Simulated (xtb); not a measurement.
C5H15Si2Te, charge +1, singlet, geometry from GFN2-xTB (a state made from the parent by changing its charge); GFN1-xTB with ALPB(ether) in xtb 6.7.1.

Input for xtb:
```
$ xtb mol.xyz --gfn 1 --chrg 1 --alpb ether --json

# file mol.xyz
23

C      1.95084803     2.23945495     0.80969155
Si     1.99250483     0.39831355     0.36694922
C      3.74316667    -0.30208848     0.42587202
Te     0.16387073    -1.07846258    -0.23598735
Si    -1.89728743     0.59387950    -0.11481422
C     -1.50849125     1.97806375    -1.35965234
C     -3.32893433    -0.52916364    -0.63939321
C     -1.98695200     1.16253066     1.69752908
H      0.93882288     2.62797331     0.88741374
H      2.47401107     2.82694245     0.05725821
H      2.45010685     2.42053276     1.75999029
H      4.41328243     0.25578786    -0.22573038
H      4.15229768    -0.24944174     1.43314636
H      3.76534205    -1.34339194     0.11368850
H     -1.33014580     1.57435102    -2.35255237
H     -0.63912404     2.56655930    -1.08128800
H     -2.35035908     2.65948820    -1.43500874
H     -3.44089075    -1.37546140     0.03382252
H     -4.26926024     0.01511968    -0.63743018
H     -3.18190932    -0.92202446    -1.64240026
H     -2.85232387     1.80084632     1.84739235
H     -2.09068546     0.31477122     2.36927122
H     -1.11130901     1.72451573     2.00959583
```

The log (banner, timings and long lists left out):

```
   ID    Z sym.   atoms
    1    6 C      1, 3, 6-8
    2   14 Si     2, 5
    3   52 Te     4
    4    1 H      9-23

           -------------------------------------------------
          |                Calculation Setup                |
           -------------------------------------------------

           -------------------------------------------------
          |                 G F N 1 - x T B                 |
           -------------------------------------------------

      * Solvation model:               ALPB
        Solvent                        ether
        Parameter file                 internal GFN1-xTB/ALPB
        Dielectric constant                4.3300E+00
        Reference state                gsolv [1 M gas/solution]
        Free energy shift                  1.3619E-02 Eh       8.5463E+00 kcal/mol
        Temperature                        2.9815E+02 K
        Density                            7.1300E-01 kg/L
        Solvent mass                       7.4120E+01 g/mol
        Interaction kernel             P16
        Born radius scaling (c1)           1.8244E+00
        Born radii integrator          GBOBC
        Born offset                        0.0000E+00 a0       0.0000E+00 AA
        H-bond correction              true
        Ion screening                  false
        Surface tension                    1.0000E-05 Eh       1.5569E+01 dyn/cm
        Grid points                               230 per atom

          ...................................................
          :                      SETUP                      :
          :.................................................:
          :  # basis functions                  80          :
          :  # atomic orbitals                  77          :
          :  # shells                           49          :
          :  # electrons                        48          :
          :  # halogen bonds                     0          :
          :  max. iterations                   250          :
          :  Hamiltonian                  GFN1-xTB          :
          :  restarted?                      false          :
          :  GBSA solvation                   true          :
          :  PC potential                    false          :
          :  electronic temp.          300.0000000     K    :
          :  accuracy                    1.0000000          :
          :  -> integral cutoff          0.2500000E+02      :
          :  -> integral neglect         0.1000000E-07      :
          :  -> SCF convergence          0.1000000E-05 Eh   :
          :  -> wf. convergence          0.2000000E-04 e    :
          :  Broyden damping             0.4000000          :
          :  net charge                          1          :
          :  unpaired electrons                  0          :
          ...................................................

 iter      E             dE          RMSdq      gap      omega  full diag
   1    -26.1301781 -0.261302E+02  0.781E+00    3.96       0.0  T
   2    -26.1413644 -0.111863E-01  0.468E+00    3.45       1.0  T
   3    -26.0969737  0.443907E-01  0.122E+00    4.32       1.0  T
   4    -26.1458962 -0.489226E-01  0.166E-01    3.63       1.0  T
   5    -26.1462969 -0.400672E-03  0.714E-02    3.70       1.0  T
   6    -26.1464152 -0.118330E-03  0.247E-02    3.67       1.0  T
   7    -26.1464254 -0.101233E-04  0.131E-02    3.67       1.6  T
   8    -26.1464280 -0.268826E-05  0.973E-03    3.67       2.1  T
   9    -26.1464312 -0.317093E-05  0.534E-04    3.67      39.0  T
  10    -26.1464312 -0.708998E-08  0.783E-05    3.67     266.2  T
  11    -26.1464312 -0.155360E-10  0.236E-05    3.67     883.0  T

   *** convergence criteria satisfied after 11 iterations ***

         :::::::::::::::::::::::::::::::::::::::::::::::::::::
         ::                     SUMMARY                     ::
         :::::::::::::::::::::::::::::::::::::::::::::::::::::
[...]
         :: total energy             -25.827376121336 Eh    ::
[...]
        77                          1.2926520              35.1749
      -------------------------------------------------------------
                  HL-Gap            0.1350080 Eh            3.6738 eV
             Fermi-level           -0.3795524 Eh          -10.3281 eV

  Mulliken/CM5 charges         n(s)   n(p)   n(d)
     1C    -0.18486 -0.29579   1.017  3.168  0.000
     2Si    0.43779  0.26682   1.421  1.423  0.718
     3C    -0.18961 -0.29962   1.017  3.172  0.000
     4Te    0.05301  0.15071   1.957  4.041 -0.051
     5Si    0.32532  0.13155   1.323  1.596  0.755
     6C    -0.20867 -0.32105   1.013  3.196  0.000
     7C    -0.20422 -0.31569   1.011  3.193  0.000
     8C    -0.20864 -0.32100   1.013  3.196  0.000
     9H     0.07622  0.13140   0.924  0.000  0.000
    10H     0.09502  0.14972   0.905  0.000  0.000
    11H     0.09453  0.14921   0.905  0.000  0.000
    12H     0.09627  0.15096   0.904  0.000  0.000
    13H     0.09666  0.15138   0.903  0.000  0.000
    14H     0.08825  0.14314   0.912  0.000  0.000
    15H     0.06950  0.12449   0.931  0.000  0.000
    16H     0.05825  0.11339   0.942  0.000  0.000
    17H     0.07790  0.13306   0.922  0.000  0.000
    18H     0.07162  0.12656   0.928  0.000  0.000
    19H     0.07753  0.13253   0.922  0.000  0.000
    20H     0.07159  0.12654   0.928  0.000  0.000
    21H     0.07780  0.13294   0.922  0.000  0.000
    22H     0.07004  0.12503   0.930  0.000  0.000
    23H     0.05870  0.11373   0.941  0.000  0.000

Wiberg/Mayer (AO) data.
largest (>0.10) Wiberg bond orders for each atom

 ---------------------------------------------------------------------------
     #   Z sym  total        # sym  WBO       # sym  WBO       # sym  WBO
 ---------------------------------------------------------------------------
     1   6 C    3.979 --     2 Si   1.055     9 H    0.933    11 H    0.920
                            10 H    0.918
     2  14 Si   4.127 --     4 Te   1.499     3 C    1.080     1 C    1.055
                             5 Si   0.110
     3   6 C    3.966 --     2 Si   1.080    14 H    0.929    12 H    0.918
                            13 H    0.917
     4  52 Te   2.510 --     2 Si   1.499     5 Si   0.768
     5  14 Si   4.484 --     7 C    1.062     8 C    1.042     6 C    1.042
                             4 Te   0.768     2 Si   0.110
     6   6 C    3.963 --     5 Si   1.042    16 H    0.939    15 H    0.937
                            17 H    0.933
     7   6 C    3.954 --     5 Si   1.062    20 H    0.935    18 H    0.935
                            19 H    0.931
     8   6 C    3.963 --     5 Si   1.042    23 H    0.939    22 H    0.937
                            21 H    0.933
     9   1 H    0.999 --     1 C    0.933
    10   1 H    0.990 --     1 C    0.918
    11   1 H    0.990 --     1 C    0.920
    12   1 H    0.988 --     3 C    0.918
    13   1 H    0.988 --     3 C    0.917
    14   1 H    0.992 --     3 C    0.929
    15   1 H    0.997 --     6 C    0.937
    16   1 H    0.999 --     6 C    0.939
    17   1 H    0.994 --     6 C    0.933
    18   1 H    0.994 --     7 C    0.935
    19   1 H    0.992 --     7 C    0.931
    20   1 H    0.995 --     7 C    0.935
    21   1 H    0.994 --     8 C    0.933
    22   1 H    0.997 --     8 C    0.937
    23   1 H    0.999 --     8 C    0.939
 ---------------------------------------------------------------------------

Topologies differ in total number of bonds
Writing topology from bond orders to xtbtopo.mol

 dipole moment from electron density (au)
     X       Y       Z
   1.4653   1.5082   0.5574  total (Debye):    5.529

           -------------------------------------------------
          | TOTAL ENERGY              -25.827376121336 Eh   |
          | GRADIENT NORM               0.045181898211 Eh/α |
          | HOMO-LUMO GAP               3.673754870853 eV   |
           -------------------------------------------------

normal termination of xtb
```
